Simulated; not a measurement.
A set of 12 reactions (group exchange), with CCSD(T)/CBS values in kJ/mol:

```json
{"reaction": "`[OH][GeH]([Cl])[Cl]` + CH₄ → `[CH3][GeH]([Cl])[Cl]` + H₂O", "ΔE": "37.2"}
{"reaction": "`[NH2][GaH][O][SiH2]O` + `CC(F)OCO` → `CC(F)[O][GaH][NH2]` + `OCO[SiH2]O`", "ΔE": "28.2"}
{"reaction": "`CB[SiH]([SiH3])Cl` + `CB(C)N` → `CB(N)C[SiH3]` + `CB[SiH2]Cl`", "ΔE": "3.6"}
{"reaction": "`NBO[SiH3]` + `N=C(F)O[SiH3]` → `NB(O[SiH3])O[SiH3]` + `N=CF`", "ΔE": "-149.1"}
{"reaction": "`ClB[SeH]` + `C[SiH](F)Cl` → `C[Si](F)(Cl)[SeH]` + `BCl`", "ΔE": "13.7"}
{"reaction": "`BC[SiH3]` + `BC(F)[SiH3]` → `FC([SiH3])B[SiH3]` + `BC`", "ΔE": "26.8"}
{"reaction": "`OBSCO` + `C/C=[N]\\[GeH3]` → `OB/C=[N]/[GeH3]` + `CSCO`", "ΔE": "83.0"}
{"reaction": "`FCS` + `C=[CH][GeH3]` → `C=[CH][GeH2][CH2]F` + H₂S", "ΔE": "-16.1"}
{"reaction": "`CC(C)(F)S` + `[AlH3]` → `C[C](C)([AlH2])S` + H–F", "ΔE": "-55.6"}
{"reaction": "`[NH2][Mg][N]([SiH3])[SiH3]` + `CC` → `C[CH2][Mg][NH2]` + `[SiH3]N[SiH3]`", "ΔE": "134.3"}
{"reaction": "`FC1C=C1[SiH3]` + `C[O][In]([NH2])[SH]` → `[NH2][In]([SH])[O][SiH3]` + `CC1=CC1F`", "ΔE": "-171.4"}
{"reaction": "`C[Se]BCF` + `N=C[O][AlH2]` → `C[Se][BH][AlH2]` + `N=COCF`", "ΔE": "205.8"}
```

Computed with an electronic-structure code on PBE0-D4/def2-TZVP structures; ΔE is electronic, products minus reactants. CBS: MP2 limit from def2 TZ/QZ plus the TZ coupled-cluster correction, frozen cores. This one scheme is used for every species. Double bonds are as drawn, so ΔE can hold a change between cis and trans. DFT in def2-TZVPP. B3LYP here is the variant with VWN-RPA as its local correlation; programs differ in this. def2 core potentials past Kr. For Ga, Ge, In, Mg, Se outer-core shells are correlated without core-valence functions, which leaves a few kJ/mol of doubt a bond. Scalar relativity is left out up to krypton. One conformer a species, not always the lowest.

Q: Give the mean, mean absolute and largest difference (level minus CCSD(T)/CBS, kJ/mol) for: PBE-D4, r2SCAN-D4, B3LYP-D4, ωB97M-V, B2PLYP, PBE0, HF/def2-TZVPP, MP2/def2-TZVPP, CCSD/def2-TZVPP, CCSD(T)/def2-TZVPP, MP2/def2-QZVPP, HF/CBS(def2), MP2/CBS(def2), CCSD/CBS(def2). (Estimate.)

A: the program gave:
```json
{"level": "PBE-D4", "mean": "2.2", "mean absolute": "10.2", "largest": "-18.2"}
{"level": "r2SCAN-D4", "mean": "4.5", "mean absolute": "6.7", "largest": "15.6"}
{"level": "B3LYP-D4", "mean": "2.7", "mean absolute": "4.5", "largest": "14.1"}
{"level": "ωB97M-V", "mean": "1.5", "mean absolute": "4.3", "largest": "13.4"}
{"level": "B2PLYP", "mean": "3.6", "mean absolute": "4.7", "largest": "14.6"}
{"level": "PBE0", "mean": "2.7", "mean absolute": "7.7", "largest": "15.9"}
{"level": "HF/def2-TZVPP", "mean": "5.4", "mean absolute": "10.1", "largest": "41.3"}
{"level": "MP2/def2-TZVPP", "mean": "0.3", "mean absolute": "4.4", "largest": "-10.5"}
{"level": "CCSD/def2-TZVPP", "mean": "0.8", "mean absolute": "2.5", "largest": "9.1"}
{"level": "CCSD(T)/def2-TZVPP", "mean": "0.8", "mean absolute": "2.4", "largest": "5.2"}
{"level": "MP2/def2-QZVPP", "mean": "-0.1", "mean absolute": "4.4", "largest": "-13.7"}
{"level": "HF/CBS(def2)", "mean": "5.6", "mean absolute": "10.8", "largest": "40.6"}
{"level": "MP2/CBS(def2)", "mean": "-0.4", "mean absolute": "4.7", "largest": "-15.7"}
{"level": "CCSD/CBS(def2)", "mean": "0.1", "mean absolute": "1.6", "largest": "3.9"}
```

The largest T1 diagnostic in the set is 0.015, for `C[O][In]([NH2])[SH]` (customary mark 0.02).

CCSD(T)/CBS is a level of theory with its own doubt, and the functionals carry their triple-zeta basis error, so these figures describe this set and don't rank the functionals.

Wall times of runs on species here (2 to 15 atoms): PBE-D4/def2-TZVPP single point (48 runs), 0.2 to 10 s each on 2 to 4 threads, plus one NVIDIA H100 GPU for 3 of the runs; B3LYP-D4/def2-TZVPP single point (48 runs), 0.25 to 26 s each on 2 to 4 threads, plus one NVIDIA H100 GPU for 3 of the runs; CCSD(T)/def2-QZVPP single point (10 runs), 0.75 s to 5.7 min each on 2 threads, plus one NVIDIA H100 GPU for 2 of the runs; wB97M-V/def2-TZVPP single point (48 runs), 0.55 to 43 s each on 2 to 4 threads, plus one NVIDIA H100 GPU for 3 of the runs; PBE0-D4/def2-TZVP relaxation (48 runs), 0.6 s to 4 min each on 2 to 4 threads, plus one NVIDIA H100 GPU for 5 of the runs; PBE0-D4/def2-TZVP vibrational analysis (32 runs), 0.8 s to 6.7 min each on 2 to 4 threads, plus one NVIDIA H100 GPU for 2 of the runs. They ran on various AMD EPYC, Arm Neoverse and Intel Xeon processors (where recorded). Some hosts and some GPUs were shared, so the times are rough. The program was a development build.
